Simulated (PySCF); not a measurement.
## How methods differ on the ionisation energy of Rn⁵³⁺

Rn⁵³⁺ [Ar] 3d10 4s2 4p3 (4S) → Rn⁵⁴⁺ [Ar] 3d10 4s2 4p2 (3P), as a difference of total energies. All numbers are calculated (PySCF 2.14, scalar relativity by spin-free X2C-1e, in an even-tempered Gaussian basis (18 s from 7.4 bohr⁻², ratio 2.5; 14 p from 9.7 bohr⁻², ratio 2.5; 8 d from 17 bohr⁻², ratio 2.5; 4 f from 46 bohr⁻², ratio 2.7; 4 g from 69 bohr⁻², ratio 2.7)). Correlated levels: outer shells: [Ne] frozen; virtual orbitals above 40 to 60 times the deepest correlated orbital energy dropped. The calculations carry no spin-orbit coupling.

| method | ionisation energy (eV) |
| --- | --- |
| UHF | 3221.9 |
| MP2 (outer shells) | 3223.2 |
| SCS-MP2 (outer shells) | 3222.8 |
| CCSD (outer shells) | 3223.1 |
| CCSD(T) (outer shells) | 3223.1 |

Spin-orbit coupling is strong in these open shells (close to jj coupling). The scalar numbers leave it out and a first-order estimate fails, so it can dominate the gap to the real levels.

Breit and QED terms and the two-electron picture change are absent.

For comparison: 3149 ± 5 eV (theoretical estimate listed by NIST; NIST Atomic Spectra Database, ionization energies).
